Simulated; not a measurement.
Trend from Hf to Rn: ionisation energy by Delta-SCF between NIST ground configurations, and size. All-electron calculation, non-relativistic Kohn-Sham, r2SCAN, spin-polarised, spherical densities, point nucleus; open shells are filled with parallel spins first (spin-orbit coupling, left out, can overturn this in heavy ions); meta-GGA in the generalised Kohn-Sham scheme. Program: a radial shooting solver on a logarithmic mesh with Libxc functionals.

| species | configuration | IE (eV) | NIST (eV) | kind | -e(HOMO) (eV) | outermost | <r> outermost (bohr) | r at 0.001 e/bohr^3 (bohr) |
|---|---|---|---|---|---|---|---|---|
| Hf | [Xe] 4f14 5d2 6s2 | 8.236 | 6.825 | exp. | 4.082 (6s) | 6s | 4.01 | 5.14 |
| Ta | [Xe] 4f14 5d3 6s2 | 6.215 | 7.550 | exp. | 4.149 (6s) | 6s | 3.92 | 5.04 |
| W | [Xe] 4f14 5d4 6s2 | 6.297 | 7.864 | exp. | 4.195 (6s) | 6s | 3.85 | 4.95 |
| Re | [Xe] 4f14 5d5 6s2 | 6.363 | 7.834 | exp. | 4.229 (6s) | 6s | 3.78 | 4.87 |
| Os | [Xe] 4f14 5d6 6s2 | 6.974 | 8.438 | exp. | 4.637 (6s) | 6s | 3.55 | 4.79 |
| Ir | [Xe] 4f14 5d7 6s2 | 7.394 | 8.967 | exp. | 4.911 (6s) | 6s | 3.40 | 4.72 |
| Pt | [Xe] 4f14 5d9 6s1 | 7.339 | 8.959 | exp. | 4.689 (6s) | 6s | 3.35 | 4.43 |
| Au | [Xe] 4f14 5d10 6s1 | 7.306 | 9.226 | exp. | 4.632 (6s) | 6s | 3.33 | 4.38 |
| Hg | [Hg] | 8.282 | 10.438 | exp. | 5.464 (6s) | 6s | 3.10 | 4.55 |
| Tl | [Hg] 6p1 | 5.441 | 6.108 | exp. | 2.920 (6p) | 6p | 3.77 | 4.80 |
| Pb | [Hg] 6p2 | 7.309 | 7.417 | exp. | 4.354 (6p) | 6p | 3.35 | 4.88 |
| Bi | [Hg] 6p3 | 8.956 | 7.286 | exp. | 5.679 (6p) | 6p | 3.05 | 4.84 |
| Po | [Hg] 6p4 | 8.101 | 8.418 | exp. | 5.050 (6p) | 6p | 2.90 | 4.80 |
| At | [Hg] 6p5 | 10.117 | 9.318 | exp. | 6.661 (6p) | 6p | 2.69 | 4.72 |
| Rn | [Rn] | 11.906 | 10.749 | exp. | 8.148 (6p) | 6p | 2.52 | 4.62 |

Reference values: NIST Atomic Spectra Database (exp. = measured, semi-emp. = semi-empirical, theory = theoretical value adopted there). Relativity is left out here, which matters for elements this heavy. Open shells are spherical and high-spin; term and fine-structure splittings are not resolved.

Run times: 30 timed runs behind this took 0.17 to 0.26 s of wall time each (median 0.21 s), on one thread (processor not recorded).
